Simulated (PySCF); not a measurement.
# Relaxation of singlet IO3(OH)

Computed with PBE0 in PySCF with I def2-SVP with ECP28, O def2-SVP, H def2-SVP; scalar-relativistic core potentials, no spin–orbit coupling; density-fitted integrals. A (50,194) grid was used.

A hand-made see-saw (ligand arrangement 1) (heavy-atom frame) start, with no symmetry imposed:

```xyz
6
charge 0 multiplicity 1, angstrom
I     0.0172   -0.0039   -0.2314
O     0.0172    1.8490   -0.0693
O     0.0172   -1.8568   -0.0693
O     1.4829   -0.0039    0.9137
O    -1.5273   -0.0039    0.9753
H    -2.0136    0.7315    1.3552
```

Optimiser trace:
```json
{"step": "0", "E − E(last) (kJ/mol)": "318.57", "largest gradient (Eh/bohr)": "0.08613"}
{"step": "1", "E − E(last) (kJ/mol)": "203.61", "largest gradient (Eh/bohr)": "0.07302"}
{"step": "2", "E − E(last) (kJ/mol)": "144.55", "largest gradient (Eh/bohr)": "0.06623"}
{"step": "3", "E − E(last) (kJ/mol)": "96.17", "largest gradient (Eh/bohr)": "0.04722"}
{"step": "4", "E − E(last) (kJ/mol)": "66.49", "largest gradient (Eh/bohr)": "0.03244"}
{"step": "5", "E − E(last) (kJ/mol)": "27.51", "largest gradient (Eh/bohr)": "0.01935"}
{"step": "6", "E − E(last) (kJ/mol)": "6.16", "largest gradient (Eh/bohr)": "0.01893"}
{"step": "7", "E − E(last) (kJ/mol)": "1.01", "largest gradient (Eh/bohr)": "0.01459"}
{"step": "8", "E − E(last) (kJ/mol)": "0.50", "largest gradient (Eh/bohr)": "0.00919"}
{"step": "9", "E − E(last) (kJ/mol)": "0.25", "largest gradient (Eh/bohr)": "0.00533"}
{"step": "10", "E − E(last) (kJ/mol)": "0.15", "largest gradient (Eh/bohr)": "0.00091"}
{"step": "11", "E − E(last) (kJ/mol)": "0.14", "largest gradient (Eh/bohr)": "0.00078"}
{"step": "12", "E − E(last) (kJ/mol)": "0.11", "largest gradient (Eh/bohr)": "0.00073"}
{"step": "13", "E − E(last) (kJ/mol)": "0.10", "largest gradient (Eh/bohr)": "0.00082"}
{"step": "14", "E − E(last) (kJ/mol)": "0.08", "largest gradient (Eh/bohr)": "0.00095"}
{"step": "15", "E − E(last) (kJ/mol)": "0.05", "largest gradient (Eh/bohr)": "0.00092"}
{"step": "16", "E − E(last) (kJ/mol)": "0.02", "largest gradient (Eh/bohr)": "0.00110"}
{"step": "17", "E − E(last) (kJ/mol)": "0.00", "largest gradient (Eh/bohr)": "0.00070"}
{"step": "18", "E − E(last) (kJ/mol)": "0.00", "largest gradient (Eh/bohr)": "0.00037"}
{"step": "19", "E − E(last) (kJ/mol)": "0.00", "largest gradient (Eh/bohr)": "0.00092"}
{"step": "20", "E − E(last) (kJ/mol)": "0.00", "largest gradient (Eh/bohr)": "0.00008"}
```

It ends at Cs with I–O 1.787 Å (×2), I–O 1.793 Å, I–O 1.956 Å, O–H 0.975 Å; H–O–I 105.4°, O–I–O 100.3°, O–I–O 103.4° (×2), O–I–O 114.9°, O–I–O 115.9° (×2) (after a last refinement on a finer grid). No frequency check is given, so it may be a saddle point.

Of two timed runs behind this (inputs of 6 atoms), the shorter took 28 s of wall time and the longer 43 s, on 4 threads (processor not recorded).
